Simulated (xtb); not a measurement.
C2H7NSn, SMILES C[N](C)[SnH] (connectivity only; charge and spin as stated), neutral, multiplicity 1. All values are semi-empirical tight-binding results from xtb (GFN2-xTB unless named), good for trends rather than for accurate numbers. The structure is a stationary point at GFN2-xTB. The structure was generated by enumeration; whether it is a known compound was not checked.

For metal compounds this method's bond lengths and energies can be far off.

Q: Estimate the properties. (Estimate from the structure and the level; the computed values follow.)

A: 
```json
{
 "point_group_as_xtb_finds_it": "Cs",
 "orbital_gap": "2.72 eV",
 "zero_point_energy": "53.0 kcal/mol",
 "G − E(el) at 298.15 K (modified RRHO)": "33.7 kcal/mol"
}
```
